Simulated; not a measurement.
Reaction: BeH2 (SMILES [BeH2]) → BeH2+ (parent SMILES [BeH2], doublet) + e-
Each species at its own B3LYP-D3(BJ)/def2-TZVP minimum. The cation's is a bent local minimum with both hydrogens bound separately to Be, not the lower-lying complex of Be+ with H2.

Total energies in hartree. Radicals and triplets start from unrestricted determinants; spin-orbit coupling is neglected. Correlated methods leave the cores frozen. No relativity. Full CI freezes restricted core orbitals, also for open shells. The UHF reference of H2Be+ (parent SMILES [BeH2], doublet) is spin-contaminated (<S^2> up to 0.04 over the pure value in the sets run). The spin of H2Be+ (parent SMILES [BeH2], doublet) was assumed, and the state is the lowest solution found for it.

| species | HF/def2-TZVPP | CCSD(T)/def2-TZVPP | HF/def2-QZVPP | CCSD(T)/def2-QZVPP | FCI/def2-QZVPP |
|---|---|---|---|---|---|
| 1: BeH2 (SMILES [BeH2]) | -15.77007 | -15.84428 | -15.77283 | -15.85139 | -15.85158 |
| 2: BeH2+ (parent SMILES [BeH2], doublet) | -15.36849 | -15.41595 | -15.37122 | -15.42221 | -15.42237 |

**Question.** Work out the adiabatic ionisation energy (electronic) to this local minimum of the cation in eV: take Hartree-Fock from def2-QZVPP, extrapolate the CCSD(T) correlation energy as X^-3 (X = 3, 4), and add FCI - CCSD(T) in def2-QZVPP. 1 hartree = 27.211 eV.

**Answer.** 
Species 1: correlation (64·(-0.07856) - 27·(-0.07421))/37 = -0.08173; step -0.00019; E1 = -15.77283 + (-0.08173) + (-0.00019) = -15.85475
Species 2: correlation (64·(-0.05099) - 27·(-0.04746))/37 = -0.05357; step -0.00016; E2 = -15.37122 + (-0.05357) + (-0.00016) = -15.42495
-1·E1 +1·E2 = 0.42980 hartree = 11.70 eV.
